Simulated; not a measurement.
Results of a calculation; reference values are marked as such.
Neutral mercury, 80 electrons, occupied as [Xe] 4f14 5d9.75 6s2 7s0.25 (fractional occupations, a model configuration). Code: a radial shooting solver on a logarithmic mesh with Libxc functionals. Model: scalar-relativistic Kohn-Sham, PBE, spin-polarised, spherical densities, point nucleus; open shells are filled with parallel spins first (spin-orbit coupling, left out, can overturn this in heavy ions).

X-ray form factor f0, the Fourier transform of the density (f0(0) = 80):

sin(theta)/lambda (1/angstrom)  f0 (electrons)
0.05                                    78.713
0.1                                     75.900
0.15                                    72.124
0.2                                     68.012
0.25                                    63.953
0.3                                     60.117
0.4                                     53.303
0.5                                     47.596
0.6                                     42.805
0.8                                     35.118
1                                       29.061
1.25                                    23.259
1.5                                     19.253
2                                       14.880

Run time: the calculation behind this needed 0.75 s of wall time on one thread (processor not recorded).
